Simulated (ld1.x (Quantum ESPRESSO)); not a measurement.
# Transferability test, PAW potential for Es

ld1.x (Quantum ESPRESSO) 7.5 input, shortened:

```
&input
   title='Es', zed=99., rel=1, dft='PBE', iswitch=3,
   config='[Rn] 5f10 6d1 7s2 7p0'
 /
 &inputp
   pseudotype=3, lpaw=.true., tm=.true., lloc=-1, rcloc=3.15,
   nlcc=.true., rcore=2.85,
   which_augfun='PSQ', rmatch_augfun_nc=.true.
 /
6
7S  1  0   2.00   0.00  2.95  3.45  0.0
7S  1  0   0.00   0.10  2.95  3.45  0.0
7P  2  1   0.00   0.00  3.70  4.20  0.0
7P  2  1   0.00   1.70  3.70  4.20  0.0
6D  3  2   1.00   0.00  3.25  4.30  0.0
6D  3  2   0.00   0.20  3.25  4.30  0.0
 &test
   configts(1)='6d1 7s2 7p0'
 /
```

Energies are relative to the spin-unpolarised reference configuration 6d1 7s2 7p0; without spin polarisation the order of configurations can differ from experiment.

```csv
valence configuration,charge,ΔE all-electron (eV),error AE − PS (meV)
6d1 7s1 7p0,+1,7.483,-17
6d1 7s0 7p0,+2,20.883,-116
6d1 7s0 7p1,+1,12.329,-56
6d2 7s0 7p0,+1,10.243,-18
6d1 7s0 7p2,0,7.959,-44
6d0 7s2 7p1,0,1.054,-45
```

Q: What are ΔE and the potential's error for 6d1 7s1.5 7p0?

A: ΔE = 3.047 eV all-electron; the error (AE − PS) is -3.9 meV.

Time and hardware: the run behind this took 2.7 s of wall time on one thread (processor not recorded).
